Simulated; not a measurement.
Isolated molecules relaxed with PBE0-D4/def2-TZVP; ΔE leaves out vibrations. CCSD(T)/CBS adds triple-zeta CCSD(T) − MP2 to the extrapolated MP2 energy (def2 sets, frozen cores). This one scheme is used for every species. Scalar relativity is left out up to krypton. Each species was taken in one conformer, which may not be the lowest.

`B[CH2][Zn][CH3]` + `[AlH2][SiH3]` → `B[CH2][Zn][AlH][SiH3]` + CH₄  (formal exchange of groups at a Zn–C bond)

```tsv
species	HF/def2-TZVPP energy (Eh)
`B[CH2][Zn][CH3]`	-1882.31185
`[AlH2][SiH3]`	-533.75097
`B[CH2][Zn][AlH][SiH3]`	-2375.87244
CH₄	-40.21433
```

Work out ΔE.

ΔE = (-2375.87244) + (-40.21433) − (-1882.31185) − (-533.75097) = -0.02395 Eh = -15.0 kcal/mol. CCSD(T)/CBS gives -13.1 kcal/mol.

Largest T1 diagnostic among the species: 0.014.

In def2-TZVPP, CCSD(T) changes the Hartree–Fock value by +2.1 kcal/mol (the triples alone add +0.1 kcal/mol) and MP2 changes it by +4.2 kcal/mol.

Wall-clock times of runs on species here: PBE0-D4/def2-TZVP vibrational analysis (3 runs), 1.7 to 73 s each. They ran on 2 threads of AMD EPYC 7R13 (where recorded), plus one NVIDIA H100 GPU for one of the runs. Some shared hosts and GPUs; development build.
